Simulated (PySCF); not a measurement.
Identify the unknown among the candidates.

All candidates are C6H7F2N.

| technique | computed result |
| --- | --- |
| UV, first state | lowest singlet excitation: 6.01 eV (206 nm, f = 0.001) [TDDFT PBE0/def2-SVPD] |
| Polarisability | 78.0 au [PBE0/def2-SVPD] |
| Rotational structure | rotational constants A, B, C: 3.681, 0.957, 0.882 GHz [GFN2-xTB] |
| Triplet | lowest triplet excitation (Tamm–Dancoff): 4.28 eV [TDA PBE0/def2-SVPD] |
| Dipole | 4.15 D [PBE0/def2-SVPD] |

Gas-phase values; electronic properties from PySCF, density fitting. Levels stand in brackets. Isolated species at its GFN2-xTB geometry (one conformer only).

**Question.** Which candidate is it?
A. `[H]/N=C1\C=C(C(F)F)CC1`
B. `Cn1ccc(C(F)F)c1`
C. `C/C=C(/F)C[C@H](F)C#N`

**Answer.** B. It is `Cn1ccc(C(F)F)c1`. Numbering: `[CH3:1][n:2]1[cH:3][cH:4][c:5]([CH:6]([F:7])[F:8])[cH:9]1`. Its formula, C6H7F2N, gives 3 degrees of unsaturation: 1 ring and 2 π bonds in the structure found (Kekulé form). By its constants the optimised geometry is an asymmetric top.

The others, at the same levels:
- `[H]/N=C1\C=C(C(F)F)CC1` fails: its computed lowest singlet excitation is 4.36 eV (284 nm, f = 0.003) (against 6.01 eV), lowest triplet excitation (Tamm–Dancoff) is 3.48 eV (against 4.28 eV) and rotational constant A is 3.890 GHz (against 3.681 GHz).
- `C/C=C(/F)C[C@H](F)C#N` fails: its computed static isotropic polarisability is 75.2 au (against 78.0 au), rotational constant A is 2.015 GHz (against 3.681 GHz) and smallest rotational constant is 0.934 GHz (against 0.882 GHz).

Each candidate is one conformer, not necessarily the lowest. The conformers computed, where there is a choice (atom-mapped SMILES and torsion angles):
- `[CH3:1][n:2]1[cH:3][cH:4][c:5]([CH:6]([F:7])[F:8])[cH:9]1`: C4–C5–C6–F7 121°
- `[H]/[N:1]=[C:2]1\[CH:3]=[C:4]([CH:5]([F:6])[F:7])[CH2:8][CH2:9]1`: C3–C4–C5–F6 -128°
- `[CH3:1]/[CH:2]=[C:3](/[F:4])[CH2:5][C@H:6]([F:7])[C:8]#[N:9]`: C2–C3–C5–C6 -105°, C3–C5–C6–F7 -178°

Run times: 3 timed runs behind this (TDDFT PBE0/def2-SVPD; inputs of 16 atoms) needed 90 to 98 s of wall time each, on one thread of Arm Neoverse N1 (where recorded). Some hosts were shared with other jobs.
